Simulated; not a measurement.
`C[Si@H]1N[C@@H]1[GaH2]` + `OCC(F)(F)F` → `FC(F)(F)C[O][GaH2]` + `C[SiH]1CN1`  (ligand exchange at a Ga–C bond)

Program: an electronic-structure code. Geometries: PBE0-D4/def2-TZVP. ΔE: electronic, gas phase. CCSD(T)/CBS adds triple-zeta CCSD(T) − MP2 to the extrapolated MP2 energy (def2 sets, frozen cores). For Ga outer-core shells are correlated without core-valence functions, which leaves a few kJ/mol of doubt a bond. Scalar relativity is left out up to krypton. One conformer a species, not always the lowest.

```
                 species  HF/CBS(def2) energy (Eh)
`C[Si@H]1N[C@@H]1[GaH2]`               -2347.10259
            `OCC(F)(F)F`                -450.89161
    `FC(F)(F)C[O][GaH2]`               -2374.78280
            `C[SiH]1CN1`                -423.24555
```

(1) Work out ΔE.

Largest T1 diagnostic among the species: 0.014.

Results:

(1) ΔE = (-2374.78280) + (-423.24555) − (-2347.10259) − (-450.89161) = -0.03415 Eh = -89.7 kJ/mol. CCSD(T)/CBS gives -68.1 kJ/mol.

In def2-TZVPP, CCSD(T) changes the Hartree–Fock value by +15.7 kJ/mol (the triples alone add +2.2 kJ/mol) and MP2 changes it by +17.6 kJ/mol.

Wall times of runs on species here: PBE0-D4/def2-TZVP vibrational analysis (3 runs), 39 s to 4.6 min each. They ran on 2 to 4 threads of AMD EPYC 9R45 or Arm Neoverse V2. Shared hosts; development build.
